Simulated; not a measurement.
One change: `COBBr` becomes `COB(Br)Br`.

PBE0-D4/def2-TZVP geometries, multiplicity 1. Each molecule was computed in one conformer, which needn't be the lowest.

Scalar relativity is left out up to krypton.

```tsv
property	`COBBr`
HOMO–LUMO gap (B3LYP/def2-TZVPP) / eV	7.18
size of the dipole moment (B3LYP/def2-TZVPP) / D	2.88
size of the dipole moment (ωB97M-V/def2-TZVPP) / D	2.93
LUMO energy (PBE/def2-TZVPP) / eV	-1.44
HOMO energy (PBE0/def2-TZVPP) / eV	-8.15
HOMO–LUMO gap (ωB97M-V/def2-TZVPP) / eV	11.85
```

Task: What does the change do to each property? (Estimate.)

Result: Computed: 
```
                                          property  `COB(Br)Br`  shift
             HOMO–LUMO gap (B3LYP/def2-TZVPP) / eV         7.14  -0.04
  size of the dipole moment (B3LYP/def2-TZVPP) / D         2.53  -0.35
size of the dipole moment (ωB97M-V/def2-TZVPP) / D         2.56  -0.37
                 LUMO energy (PBE/def2-TZVPP) / eV        -1.47  -0.03
                HOMO energy (PBE0/def2-TZVPP) / eV        -8.15   0.00
           HOMO–LUMO gap (ωB97M-V/def2-TZVPP) / eV        11.85   0.00
```

Dipoles are sizes alone; their direction can turn.

B3LYP here is the variant with VWN-RPA as its local correlation; programs differ in this.

Spin–orbit coupling is left out; it splits and shifts lone-pair levels of the heavy atoms by tenths of an eV.

Positive LUMOs are unbound, so they and the gaps depend on the basis.

Wall-clock times of runs on species here (8 atoms): PBE0-D4/def2-TZVPP single point (2 runs), 1.4 to 2.8 s each; B97M-V/def2-TZVPP single point (2 runs), 3.9 to 7.5 s each; wB97M-V/def2-TZVPP single point (2 runs), 4.8 to 9.5 s each; PBE0-D4/def2-TZVP relaxation (2 runs), 11 to 22 s each; PBE0-D4/def2-TZVP vibrational analysis (2 runs), 51 s to 2.6 min each. They ran on 2 to 4 threads (processor not recorded). The program was a development build.
